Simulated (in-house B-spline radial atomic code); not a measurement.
Inner levels of copernicium as electrons are removed. A shift is the extra binding of the orbital against the neutral atom ([Rn] 5f14 6d10 7s2). Computed with a B-spline radial code for spherical atoms: non-relativistic Hartree-Fock, average of the configuration, point nuclei.

For ions that NIST doesn't list, the configuration is carried over from the isoelectronic series.

This level leaves out relativity, spin-orbit splitting included, which matters for heavy ions.

| ion | configuration | shift of 1s (eV) | shift of 2p (eV) | shift of 3s (eV) | radius of 1s (bohr) | radius of 2p (bohr) | radius of 3s (bohr) | Σ<r²> (bohr²) | change of density at nucleus (bohr⁻³) |
| --- | --- | --- | --- | --- | --- | --- | --- | --- | --- |
| Cn77+ | [Ar] 3d10 4s2 4p5 | 5282.53 | 5232.75 | 4908.07 | 0.013483 | 0.047064 | 0.13413 | 0.80814 | 1370.18 |
| Cn78+ | [Ar] 3d10 4s2 4p4 | 5425.6 | 5364.76 | 5022.41 | 0.013483 | 0.047055 | 0.13401 | 0.73504 | 1535.6 |
| Cn79+ | [Ar] 3d10 4s2 4p3 | 5569.65 | 5497.59 | 5137.33 | 0.013482 | 0.047047 | 0.1339 | 0.6628 | 1702.63 |
| Cn80+ | [Ar] 3d10 4s2 4p2 | 5714.66 | 5631.22 | 5252.82 | 0.013482 | 0.047039 | 0.13379 | 0.59141 | 1871.28 |
| Cn81+ | [Ar] 3d10 4s2 4p1 | 5860.66 | 5765.66 | 5368.88 | 0.013482 | 0.04703 | 0.13368 | 0.52086 | 2041.55 |
| Cn82+ | [Ar] 3d10 4s2 | 6007.62 | 5900.92 | 5485.51 | 0.013481 | 0.047021 | 0.13356 | 0.45112 | 2213.44 |
| Cn83+ | [Ar] 3d10 4s1 | 6148.05 | 6032.14 | 5597.23 | 0.013481 | 0.047014 | 0.13357 | 0.37939 | -2453.79 |
| Cn84+ | [Ar] 3d10 | 6289.33 | 6164.09 | 5709.45 | 0.013481 | 0.047006 | 0.1335 | 0.30843 | -7186.8 |
| Cn85+ | [Ar] 3d9 | 6564.59 | 6426.18 | 5896.02 | 0.013481 | 0.046973 | 0.13307 | 0.29272 | -6859.56 |
| Cn86+ | [Ar] 3d8 | 6842.14 | 6690.21 | 6083.65 | 0.013481 | 0.046939 | 0.13264 | 0.27729 | -6528.6 |
| Cn87+ | [Ar] 3d7 | 7121.98 | 6956.2 | 6272.35 | 0.013481 | 0.046905 | 0.13222 | 0.26214 | -6193.98 |
| Cn88+ | [Ar] 3d6 | 7404.11 | 7224.12 | 6462.1 | 0.013481 | 0.04687 | 0.1318 | 0.24726 | -5855.66 |
| Cn89+ | [Ar] 3d5 | 7688.53 | 7493.99 | 6652.92 | 0.013481 | 0.046835 | 0.13138 | 0.23263 | -5513.63 |
| Cn90+ | [Ar] 3d4 | 7975.25 | 7765.78 | 6844.79 | 0.013481 | 0.046799 | 0.13097 | 0.21827 | -5167.94 |
| Cn91+ | [Ar] 3d3 | 8264.25 | 8039.51 | 7037.72 | 0.013481 | 0.046763 | 0.13055 | 0.20416 | -4818.5 |
| Cn92+ | [Ar] 3d2 | 8555.54 | 8315.16 | 7231.71 | 0.013481 | 0.046726 | 0.13014 | 0.19029 | -4465.39 |
| Cn93+ | [Ar] 3d1 | 8849.11 | 8592.73 | 7426.76 | 0.013481 | 0.046689 | 0.12973 | 0.17666 | -4108.56 |
| Cn94+ | [Ne] 3s2 3p6 | 9144.98 | 8872.23 | 7622.85 | 0.013481 | 0.046652 | 0.12932 | 0.16327 | -3748.03 |
| Cn95+ | [Ne] 3s2 3p5 | 9435.52 | 9124.74 | 7795.17 | 0.01348 | 0.046646 | 0.12902 | 0.14558 | -3370.13 |
| Cn96+ | [Ne] 3s2 3p4 | 9727.79 | 9378.57 | 7968.21 | 0.013479 | 0.046615 | 0.12872 | 0.12809 | -2989.14 |
| Cn97+ | [Ne] 3s2 3p3 | 10021.8 | 9633.7 | 8141.96 | 0.013478 | 0.046583 | 0.12843 | 0.11081 | -2605.07 |
| Cn98+ | [Ne] 3s2 3p2 | 10317.6 | 9890.12 | 8316.43 | 0.013476 | 0.046551 | 0.12813 | 0.093721 | -2217.88 |

Time and hardware: 23 timed runs behind this took 0.03 to 0.12 s of wall time each (median 0.05 s), on one thread (processor not recorded).
